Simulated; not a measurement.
All-electron atom: Tb4+ in [Xe] 4f7 (the NIST ground configuration).

Calculated with a radial shooting solver on a logarithmic mesh with Libxc functionals: Dirac Kohn-Sham, BLYP, spin-unpolarised, spherical densities, point nucleus; open shells fill j = l - 1/2 first.

Energy parts (hartree):
total: -11716.6232
kinetic: 12817.6832
electron-nucleus: -28728.1912
Hartree: 4450.1257
exchange-correlation: -256.2409

Orbitals (lengths in bohr, moments of r in powers of bohr; r(max) is where P^2 peaks; r(90%) holds 90 % of the orbital's charge):
orbital  occ.  eigenvalue (hartree)      <r^2>  r(90%)   r(max)      <r>  small-component weight
1s1/2       2             -1905.968  0.0006314  0.0389  0.01364  0.02150                5.88e-02
2s1/2       2             -317.4228   0.009828   0.142  0.07766  0.09095                1.30e-02
2p1/2       2             -301.7300   0.007124   0.125  0.05858  0.07589                1.31e-02
2p3/2       4             -274.2862   0.008355   0.134  0.06451  0.08284                1.21e-02
3s1/2       2             -71.97356    0.06540   0.351   0.2200   0.2390                4.14e-03
3p1/2       2             -65.15427    0.06082   0.344   0.2073   0.2286                4.08e-03
3p3/2       4             -59.49135    0.06783   0.362   0.2198   0.2419                3.81e-03
3d3/2       4             -47.74554    0.05397   0.334   0.1744   0.2141                3.69e-03
3d5/2       6             -46.51052    0.05592   0.340   0.1779   0.2182                3.61e-03
4s1/2       2             -15.83220     0.3293   0.776   0.5045   0.5400                1.33e-03
4p1/2       2             -13.15786     0.3454   0.801   0.5082   0.5509                1.25e-03
4p3/2       4             -11.88489     0.3834   0.844   0.5346   0.5805                1.15e-03
4d3/2       4              -7.47694     0.4351   0.919   0.5403   0.6125                9.85e-04
4d5/2       6              -7.24507     0.4497   0.935   0.5489   0.6229                9.59e-04
5s1/2       2              -3.40975      1.807    1.82    1.155    1.270                3.02e-04
5p1/2       2              -2.63608      2.197    2.02    1.246    1.396                2.50e-04
5p3/2       4              -2.44066      2.452    2.13    1.317    1.476                2.26e-04
4f5/2       6              -1.99884     0.7632    1.30   0.5410   0.7780                6.07e-04
4f7/2       1              -1.96528     0.7811    1.32   0.5456   0.7868                5.97e-04

The highest occupied level is 4f7/2 at -53.478 eV. The density falls to 0.001 e/bohr^3 at r = 3.08 bohr. Summed over all electrons, <r^2> = 31.64 bohr^2, which gives a Langevin (diamagnetic) susceptibility term of -25.1 x 10^-6 cm^3/mol.

Run time: the calculation behind this took 0.15 s (wall time) on one thread (processor not recorded).
